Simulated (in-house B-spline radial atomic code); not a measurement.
# Ionising Sg V (Sg4+) with different functionals

Computed with an all-electron radial atomic-structure program (B-spline basis): scalar-relativistic (spin-free X2C) Hamiltonian, Fermi nucleus of rms radius 5.96664 fm, spin-polarised at highest spin, spherical fractional occupations for the functionals, and exact exchange of hybrids averaged over the configuration. The ionisation energy is the difference of two self-consistent energies, [Rn] 5f14 6d2 → [Rn] 5f14 6d1, without Breit or QED terms; ε is the level of the shell that loses the electron (its least bound occupied spin orbital). There is no spin-orbit coupling in this Hamiltonian.

| method | rung | ΔSCF (eV) | -ε(6d) (eV) |
| --- | --- | --- | --- |
| PBE0 | global hybrid | 46.41 | 42.23 |
| B3LYP | global hybrid | 46.51 | 41.97 |
| TPSSh | global hybrid | 46.26 | 41.20 |
| BHandHLYP | global hybrid | 46.29 | 43.56 |
| r2SCAN0 | global hybrid | 46.34 | 42.24 |
| B97-1 | global hybrid | 46.16 | 41.73 |
| HSE06 | range-separated hybrid | 46.38 | 41.79 |
| wB97X | range-separated hybrid | 45.90 | 44.34 |
| CAM-B3LYP | range-separated hybrid | 46.49 | 43.71 |
| LC-wPBE | range-separated hybrid | 46.34 | 45.10 |

**Question.** Among the functionals, which spreads more, the ΔSCF values or the orbital energies?

**Answer.** The orbital energies: ΔSCF values span about 0.61 eV and the orbital energies 3.90 eV; here energy differences depend much less on the functional than eigenvalues do.

**Question.** How do they compare with the NIST value?

**Answer.** NIST lists 47.2 eV ± 0.5 (semi-empirical, ground level to ground level). Errors run from -1.30 to -0.69 eV. The correlated functionals all miss on the same side by more than they spread, so the cause is common to them (spin-orbit coupling, Breit-QED terms, multiplet and fine-structure energies, or a listed next ion that isn't the cheapest removal here) and closeness doesn't rank the functionals.

Run times: 10 timed runs behind this needed 0.65 to 5.6 s of wall time each (median 0.87 s), on one thread (processor not recorded).
